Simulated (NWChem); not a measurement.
# CH5AlF2S; SMILES of its parts S.[CH3][Al]([F])[F]

```xyz
10

Al     0.0145     0.6446     0.0895
F      1.0916     0.5774    -1.2169
F      0.7958     0.6406     1.5931
C     -1.7587     1.4160    -0.1146
H     -2.4261     1.1294     0.7242
H     -2.2376     1.0900    -1.0609
H     -1.7111     2.5251    -0.1341
S     -0.2666    -1.9325     0.1172
H      0.7764    -1.9371    -0.7636
H      0.5719    -1.8948     1.1939
```
Atoms are numbered in this order, from 1.

Level: PBE-D3(BJ)/def2-SVP (NWChem), optimised geometry, unscaled harmonic frequencies. 

```json
[
 {"frequency (cm⁻¹)": "73", "IR intensity (km/mol)": "1.5"},
 {"frequency (cm⁻¹)": "92", "IR intensity (km/mol)": "0.0"},
 {"frequency (cm⁻¹)": "93", "IR intensity (km/mol)": "6.8"},
 {"frequency (cm⁻¹)": "154", "IR intensity (km/mol)": "9.3"},
 {"frequency (cm⁻¹)": "178", "IR intensity (km/mol)": "9.1"},
 {"frequency (cm⁻¹)": "184", "IR intensity (km/mol)": "13.5"},
 {"frequency (cm⁻¹)": "231", "IR intensity (km/mol)": "47.9"},
 {"frequency (cm⁻¹)": "267", "IR intensity (km/mol)": "116.0"},
 {"frequency (cm⁻¹)": "379", "IR intensity (km/mol)": "18.0"},
 {"frequency (cm⁻¹)": "392", "IR intensity (km/mol)": "3.3"},
 {"frequency (cm⁻¹)": "578", "IR intensity (km/mol)": "15.0"},
 {"frequency (cm⁻¹)": "646", "IR intensity (km/mol)": "117.9"},
 {"frequency (cm⁻¹)": "659", "IR intensity (km/mol)": "16.5"},
 {"frequency (cm⁻¹)": "795", "IR intensity (km/mol)": "106.7"},
 {"frequency (cm⁻¹)": "870", "IR intensity (km/mol)": "122.3"},
 {"frequency (cm⁻¹)": "1144", "IR intensity (km/mol)": "0.1"},
 {"frequency (cm⁻¹)": "1171", "IR intensity (km/mol)": "25.9"},
 {"frequency (cm⁻¹)": "1380", "IR intensity (km/mol)": "0.4"},
 {"frequency (cm⁻¹)": "1382", "IR intensity (km/mol)": "2.4"},
 {"frequency (cm⁻¹)": "2601", "IR intensity (km/mol)": "14.0"},
 {"frequency (cm⁻¹)": "2622", "IR intensity (km/mol)": "15.7"},
 {"frequency (cm⁻¹)": "2971", "IR intensity (km/mol)": "2.4"},
 {"frequency (cm⁻¹)": "3067", "IR intensity (km/mol)": "4.8"},
 {"frequency (cm⁻¹)": "3074", "IR intensity (km/mol)": "5.9"}
]
```

```yaml
zero_point_energy: 35.7 kcal/mol
thermal correction to the enthalpy at 298.15 K (with zero-point energy): 42.1 kcal/mol
heat capacity Cv: 28.8 cal/(mol K)
entropy at 298.15 K and 1 atm (symmetry number 1): 93.7 cal/(mol K)
dipole_moment: 3.13 D
```

Rigid rotor and harmonic oscillator; modes under 100 cm⁻¹ make the entropy uncertain.
